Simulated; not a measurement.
Two members of one family (Series GaH2X), computed with an electronic-structure code in the gas phase. Binding counts from free atoms in the multiplicity of their measured ground term, without zero-point energy. The structures are stationary points that may keep the symmetry of their start.

First: GaH2(OEt) (singlet, charge 0, r2SCAN-D4/def2-SVP geometry).

```xyz
11

Ga    1.560    1.587   -0.335
H     2.792    1.727   -1.267
H     0.744    2.658    0.454
O     1.014   -0.102   -0.146
C    -0.105   -0.508    0.613
C    -1.223   -0.993   -0.291
H     0.213   -1.330    1.285
H    -0.476    0.310    1.266
H    -2.071   -1.375    0.299
H    -1.590   -0.174   -0.932
H    -0.860   -1.801   -0.946
```

```json
{"level": "r2SCAN-D4/def2-TZVP", "HOMO (eV)": "-6.68", "LUMO (eV)": "-1.68", "gap (eV)": "5.00", "binding per atom (eV)": "3.60"}
{"level": "PBE0-D4/def2-SVP", "HOMO (eV)": "-7.76", "LUMO (eV)": "-1.12", "gap (eV)": "6.64", "binding per atom (eV)": "3.61"}
{"level": "PBE0-D4/def2-TZVPD", "HOMO (eV)": "-7.84", "LUMO (eV)": "-1.24", "gap (eV)": "6.60", "binding per atom (eV)": "3.58"}
{"level": "HSE06-D4/def2-TZVP", "HOMO (eV)": "-7.42", "LUMO (eV)": "-1.56", "gap (eV)": "5.85", "binding per atom (eV)": "3.58"}
{"level": "CAM-B3LYP-D4/def2-TZVP", "HOMO (eV)": "-9.27", "LUMO (eV)": "-0.33", "gap (eV)": "8.94", "binding per atom (eV)": "3.60"}
```

Second: GaH2(NMe2) (singlet, charge 0, r2SCAN-D4/def2-SVP geometry).

```csv
atom,x (Å),y (Å),z (Å)
Ga1,-0.902,-1.619,-0.426
H2,-2.448,-1.511,-0.567
H3,0.007,-2.873,-0.585
N4,-0.037,-0.066,-0.017
C5,1.396,0.029,0.151
C6,-0.712,1.199,0.172
H7,1.847,0.744,-0.569
H8,1.875,-0.949,-0.001
H9,1.666,0.385,1.167
H10,-1.798,1.088,0.035
H11,-0.538,1.608,1.188
H12,-0.356,1.965,-0.547
```

Estimate how these quantities change from the first to the second (second minus first).


```csv
level,Δ HOMO (eV),Δ LUMO (eV),Δ gap (eV),Δ binding per atom (eV)
r2SCAN-D4/def2-TZVP,1.31,0.36,-0.96,-0.10
PBE0-D4/def2-SVP,1.48,0.38,-1.09,-0.08
PBE0-D4/def2-TZVPD,1.50,0.37,-1.13,-0.08
HSE06-D4/def2-TZVP,1.48,0.37,-1.12,-0.08
CAM-B3LYP-D4/def2-TZVP,1.59,0.37,-1.22,-0.09
```

Cost: 20 timed runs behind this (inputs of 11 to 12 atoms) took 1.1 s to 1.8 min of wall time each (median 6.8 s), on 4 threads of Arm Neoverse V2 or Intel Xeon at 2.5 GHz. Of these: PBE0-D4/def2-SVP single point (2 runs), 1.1 to 5.5 s each; CAM-B3LYP-D4/def2-TZVP single point (2 runs), 2.3 to 10 s each; PBE0-D4/def2-TZVP single point (2 runs), 1.9 to 11 s each; r2SCAN-D4/def2-TZVP single point (6 runs), 3.4 to 29 s each; PBE0-D4/def2-TZVPD single point (4 runs), 2.9 to 20 s each; r2SCAN-D4/def2-SVP relaxation (2 runs), 6.5 s to 1.8 min each. This isn't a like-for-like benchmark. The hosts were shared, and the program was a development build.
